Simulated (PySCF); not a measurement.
## Worked example for 3-bromothiophene: ionisation energy to the radical cation

Structure: `Brc1ccsc1` (C4H3BrS).

Energies: ωB97X-D3(BJ)/ma-def2-TZVP (PySCF, density fitting, integration grid level 2) on PBE0-D3(BJ)/ma-def2-SVP structures. Zero-point energies come from unscaled PBE0-D3(BJ)/ma-def2-SVP harmonic frequencies.

| state | structure | E / Eh |
| --- | --- | --- |
| parent | parent | -3126.631240 |
| radical cation | parent | -3126.301483 |
| radical cation | radical cation | -3126.308807 |
| parent | radical cation | -3126.623156 |

Zero-point energy of the radical cation less that of the parent: -0.022 eV. 1 Eh = 27.2114 eV.

Problem. Work out the vertical and adiabatic ionisation energy.

Solution. Vertical: (-3126.301483) − (-3126.631240) = 0.329757 Eh = 8.97 eV. Adiabatic: 0.322433 Eh = 8.774 eV, and 8.75 eV with zero-point energy.

Problem. And the inner reorganisation energy of self-exchange?

Solution. The radical cation relaxes by 199.3 meV and the parent by 220.0 meV, so λ = 419 meV.

Known limits: spin-orbit coupling is left out of the energies, which matters for open shells on the heavier atoms; atoms from Ga to Kr are treated without relativity.

Time and hardware: 5 timed runs behind this (inputs of 9 atoms) needed 9.9 s to 12 min of wall time each (median 23 s), on one thread of AMD EPYC 9R45. The hosts were shared, so the times are rough.
